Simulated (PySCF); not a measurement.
SMILES CC(C)[Te]I (C₃H₇ITe) (CAM-B3LYP/def2-SVP optimised geometry):

```
12

Te    -1.770    -0.299     0.000
I     -2.106     2.401     0.000
C      0.424    -0.299     0.000
C      0.859    -1.741    -0.230
C      1.006     0.301     1.267
H      0.690     0.315    -0.872
H      1.960    -1.793    -0.263
H      0.529    -2.401     0.588
H      0.479    -2.146    -1.180
H      0.661     1.332     1.430
H      2.106     0.324     1.194
H      0.736    -0.294     2.152
```

Computed with CAM-B3LYP/def2-TZVP, def2 effective core potentials past Kr (PySCF).

Question: What are the frontier orbital energies and the dipole moment?

Answer: HOMO-2 -9.33 eV, HOMO-1 -8.64 eV, HOMO -7.24 eV, LUMO -1.55 eV, LUMO+1 0.50 eV; dipole moment 2.49 D.

On the same geometry PBE/def2-TZVP, def2 effective core potentials past Kr (PySCF) gives HOMO-2 -6.83 eV, HOMO-1 -6.36 eV, HOMO -4.99 eV, LUMO -3.28 eV, LUMO+1 -1.34 eV; dipole moment 2.38 D.
